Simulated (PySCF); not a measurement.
F$_{4}$Hf, charge +2, triplet, geometry from GFN2-xTB of the parent state (such geometries of metal compounds can be far from the true shape) (the multiplicity is a formal guess) (core potentials on Hf); M062X/def2-SVP (PySCF).

Input for PySCF:
```python
from pyscf import gto, scf, dft

mol = gto.M(
    atom='''
Hf   -0.016864    0.002519   -0.000394
F     0.409162    1.233944   -1.338766
F    -0.030610   -1.290481    1.347608
F    -0.291788   -1.320995   -1.289126
F     0.048147    1.357384    1.283435
''',
    basis='def2-svp',
    ecp={'Hf': 'def2-svp'},
    charge=2,
    spin=2,
    verbose=4,
)

mf = dft.UKS(mol)
mf.xc = 'm062x'
mf.kernel()
```

It wrote (shortened):

```
PySCF version 2.14.0

[INPUT] verbose = 4
[INPUT] num. atoms = 5
[INPUT] num. electrons = 46
[INPUT] charge = 2
[INPUT] spin (= nelec alpha-beta = 2S) = 2
[INPUT] symmetry False subgroup None
[INPUT] Mole.unit = angstrom
[INPUT] Symbol           X                Y                Z      unit          X                Y                Z       unit  Magmom
[...]
nuclear repulsion = 210.136771272133
number of shells = 36
number of NR pGTOs = 153
number of NR cGTOs = 88
basis = def2-svp
ecp = {'Hf': 'def2-svp'}

******** <class 'pyscf.dft.uks.UKS'> ********
method = UKS
initial guess = minao
damping factor = 0
level_shift factor = 0
DIIS = <class 'pyscf.scf.diis.CDIIS'>
diis_start_cycle = 1
diis_space = 8
diis_damp = 0
SCF conv_tol = 1e-09
SCF conv_tol_grad = None
SCF max_cycles = 50
direct_scf = True
direct_scf_tol = 1e-13
number electrons alpha = 24  beta = 22
XC library pyscf.dft.libxc version 7.1.2
    S. Lehtola, C. Steigemann, M. J. T. Oliveira, and M. A. L. Marques,  SoftwareX 7, 1–5 (2018)
XC functionals = m062x
    Y. Zhao and D. G. Truhlar,  Theor. Chem. Acc. 120, 215 (2008)
    Y. Zhao and D. G. Truhlar,  Theor. Chem. Acc. 120, 215 (2008)
radial grids:
    Treutler-Ahlrichs [JCP 102, 346 (1995); DOI:10.1063/1.469408] (M4) radial grids

becke partition: Becke, JCP 88, 2547 (1988); DOI:10.1063/1.454033
pruning grids: <function nwchem_prune>
grids dens level: 3
symmetrized grids: False
atomic radii adjust function: <function treutler_atomic_radii_adjust>
small_rho_cutoff = 0
Set gradient conv threshold to 3.16228e-05
tot grids = 80840
init E= -434.121052772328

cycle= 1 E= -445.683811600149  delta_E= -11.6  |g|= 0.413  |ddm|= 5.44
cycle= 2 E= -445.310314829931  delta_E= 0.373  |g|= 1.14  |ddm|= 1.21
cycle= 3 E= -445.775827134864  delta_E= -0.466  |g|= 0.127  |ddm|= 0.985
cycle= 4 E= -445.781972268042  delta_E= -0.00615  |g|= 0.136  |ddm|= 0.23
cycle= 5 E= -445.787252416868  delta_E= -0.00528  |g|= 0.0823  |ddm|= 0.07
cycle= 6 E= -445.789428158182  delta_E= -0.00218  |g|= 0.0641  |ddm|= 0.0605
cycle= 7 E= -445.79058830004  delta_E= -0.00116  |g|= 0.0591  |ddm|= 0.0498
cycle= 8 E= -445.791756273778  delta_E= -0.00117  |g|= 0.0543  |ddm|= 0.0512
cycle= 9 E= -445.793745380122  delta_E= -0.00199  |g|= 0.0519  |ddm|= 0.0962
cycle= 10 E= -445.794087860426  delta_E= -0.000342  |g|= 0.0519  |ddm|= 0.0169
cycle= 11 E= -445.790284060432  delta_E= 0.0038  |g|= 0.0431  |ddm|= 0.209
cycle= 12 E= -445.787605920107  delta_E= 0.00268  |g|= 0.0387  |ddm|= 0.14
[...]
cycle= 20 E= -445.799030431685  delta_E= -0.00307  |g|= 0.017  |ddm|= 0.138
cycle= 21 E= -445.800819467953  delta_E= -0.00179  |g|= 0.0514  |ddm|= 0.128
cycle= 22 E= -445.800550780858  delta_E= 0.000269  |g|= 0.0178  |ddm|= 0.0661
cycle= 23 E= -445.800387165793  delta_E= 0.000164  |g|= 0.0286  |ddm|= 0.0229
cycle= 24 E= -445.797159996505  delta_E= 0.00323  |g|= 0.0345  |ddm|= 0.137
cycle= 25 E= -445.784898485446  delta_E= 0.0123  |g|= 0.107  |ddm|= 0.416
cycle= 26 E= -445.784017589915  delta_E= 0.000881  |g|= 0.107  |ddm|= 0.0562
cycle= 27 E= -445.788254833863  delta_E= -0.00424  |g|= 0.0703  |ddm|= 0.0946
cycle= 28 E= -445.790227317841  delta_E= -0.00197  |g|= 0.0582  |ddm|= 0.0749
cycle= 29 E= -445.782619707349  delta_E= 0.00761  |g|= 0.121  |ddm|= 0.175
cycle= 30 E= -445.780547312454  delta_E= 0.00207  |g|= 0.135  |ddm|= 0.0391
cycle= 31 E= -445.784485398141  delta_E= -0.00394  |g|= 0.107  |ddm|= 0.0742
cycle= 32 E= -445.797524451712  delta_E= -0.013  |g|= 0.0429  |ddm|= 0.46
cycle= 33 E= -445.797297458662  delta_E= 0.000227  |g|= 0.0445  |ddm|= 0.00856
cycle= 34 E= -445.800318898133  delta_E= -0.00302  |g|= 0.0257  |ddm|= 0.113
cycle= 35 E= -445.800291236588  delta_E= 2.77e-05  |g|= 0.0293  |ddm|= 0.00654
cycle= 36 E= -445.800196715844  delta_E= 9.45e-05  |g|= 0.0252  |ddm|= 0.0154
cycle= 37 E= -445.800207850113  delta_E= -1.11e-05  |g|= 0.0254  |ddm|= 0.0145
cycle= 38 E= -445.80033426346  delta_E= -0.000126  |g|= 0.0219  |ddm|= 0.0347
cycle= 39 E= -445.79768198895  delta_E= 0.00265  |g|= 0.0236  |ddm|= 0.151
cycle= 40 E= -445.792289319508  delta_E= 0.00539  |g|= 0.0387  |ddm|= 0.247
cycle= 41 E= -445.794655676122  delta_E= -0.00237  |g|= 0.0369  |ddm|= 0.118
cycle= 42 E= -445.801763623134  delta_E= -0.00711  |g|= 0.0186  |ddm|= 0.312
cycle= 43 E= -445.802519692109  delta_E= -0.000756  |g|= 0.0168  |ddm|= 0.0431
cycle= 44 E= -445.803684738773  delta_E= -0.00117  |g|= 0.0246  |ddm|= 0.166
cycle= 45 E= -445.805414426604  delta_E= -0.00173  |g|= 0.0273  |ddm|= 0.121
cycle= 46 E= -445.798390930287  delta_E= 0.00702  |g|= 0.0467  |ddm|= 0.336
cycle= 47 E= -445.802755539348  delta_E= -0.00436  |g|= 0.0368  |ddm|= 0.192
cycle= 48 E= -445.804208417696  delta_E= -0.00145  |g|= 0.0333  |ddm|= 0.239
cycle= 49 E= -445.804099625137  delta_E= 0.000109  |g|= 0.0291  |ddm|= 0.034
cycle= 50 E= -445.804264559801  delta_E= -0.000165  |g|= 0.0274  |ddm|= 0.0124
SCF not converged.
SCF energy = -445.804264559801 after 50 cycles  <S^2> = 2.0392369  2S+1 = 3.0260449
```

Convergence was not reached.
